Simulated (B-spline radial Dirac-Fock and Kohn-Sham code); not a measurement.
## EELS cross sections of the Cf N3 (4p3/2) edge

System: the Cf atom, configuration [Rn] 5f10 7s2. These are calculated numbers from an atomic code on a B-spline grid; the model is the first Born approximation with generalised oscillator strengths from a Dirac-Hartree-Slater potential (longitudinal and transverse terms; continuum final states only, so no white lines or fine structure). The edge is taken at 1292.0 eV (tabulated value).

Partial cross sections σ(β, Δ) in barn, integrated over a window Δ above the edge and up to the collection semi-angle β, for parallel illumination:

```
E₀ (kV)  β (mrad)  Δ = 25 eV  Δ = 50 eV  Δ = 100 eV  Δ = 200 eV  Δ = 300 eV
     60        20       44.7       85.5         160         287         390
     60        50       92.4        181         348         648         900
     80        20       46.6       89.4         168         303         413
     80        50       85.4        168         324         608         849
    100       100       96.4        191         379         757        1100
    120        20       47.2       90.7         171         312         427
    120        50       75.2        148         288         548         772
    200         5       14.7       27.7        51.4        91.2         123
    200        10       29.5       56.2         105         190         259
    200        20          ?          ?           ?           ?           ?
    200       100       70.2        139         275         552         807
    300        10       32.0       61.1         115         209         287
    300        50       57.9        114         224         441         635
    300       100       60.6        120         236         474         692
```

Q: Give the row for 200 kV and 20 mrad.

A: 46.0 b for 25 eV, 89.0 b for 50 eV, 169 b for 100 eV, 311 b for 200 eV, 429 b for 300 eV.
